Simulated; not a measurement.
The numbers below are computed, except where a source is named.
Ag3+, 44 electrons, occupied as [Ar] 3d10 4s2 4p5.75 4d8 5s0.25 (fractional occupations, a model configuration).

Code: a radial shooting solver on a logarithmic mesh with Libxc functionals. Model: Dirac Kohn-Sham, LDA (Slater exchange, Perdew-Wang correlation), spin-unpolarised, spherical densities, point nucleus; open shells fill j = l - 1/2 first.

Energy parts (eV):
| part | energy |
|---|---|
| total | -144473.715 |
| kinetic | 151166.004 |
| electron-nucleus | -348736.606 |
| Hartree | 56990.199 |
| exchange-correlation | -3893.312 |

Orbitals (lengths in bohr, moments of r in powers of bohr; r(max) is where P^2 peaks):
| orbital | occ. | eigenvalue (eV) | <1/r> | r(max) |
|---|---|---|---|---|
| 1s1/2 | 2 | -25326.03 | 49.39 | 0.02018 |
| 2s1/2 | 2 | -3764.547 | 11.38 | 0.1142 |
| 2p1/2 | 2 | -3503.421 | 11.36 | 0.08820 |
| 2p3/2 | 4 | -3328.356 | 10.68 | 0.09246 |
| 3s1/2 | 2 | -723.6152 | 3.977 | 0.3332 |
| 3p1/2 | 2 | -619.6221 | 3.886 | 0.3194 |
| 3p3/2 | 4 | -588.7106 | 3.719 | 0.3294 |
| 3d3/2 | 4 | -403.9000 | 3.557 | 0.2717 |
| 3d5/2 | 6 | -397.6665 | 3.514 | 0.2746 |
| 4s1/2 | 2 | -135.3052 | 1.539 | 0.8195 |
| 4p1/2 | 2 | -102.1291 | 1.422 | 0.8545 |
| 4p3/2 | 3.75 | -96.8044 | 1.369 | 0.8792 |
| 4d3/2 | 4 | -45.6846 | 1.081 | 1.001 |
| 4d5/2 | 4 | -44.9961 | 1.068 | 1.011 |
| 4f5/2 | 0 | -9.8168 | 0.3041 | 3.477 |
| 4f7/2 | 0 | -9.8143 | 0.3038 | 3.479 |
| 5s1/2 | 0.25 | -32.3620 | 0.5662 | 2.072 |
| 5p1/2 | 0 | -24.8501 | 0.4916 | 2.351 |
| 5p3/2 | 0 | -24.1608 | 0.4788 | 2.415 |
| 5d3/2 | 0 | -14.1994 | 0.3495 | 3.350 |
| 5d5/2 | 0 | -14.1157 | 0.3476 | 3.374 |
| 6s1/2 | 0 | -13.5005 | 0.2759 | 4.580 |

The highest occupied level is 5s1/2 at -32.362 eV. The density falls to 0.001 e/bohr^3 at r = 3.20 bohr. Summed over all electrons, <r^2> = 26.99 bohr^2, which gives a Langevin (diamagnetic) susceptibility term of -21.4 x 10^-6 cm^3/mol.

The calculation behind this took 0.16 s (wall time) on one thread (processor not recorded).
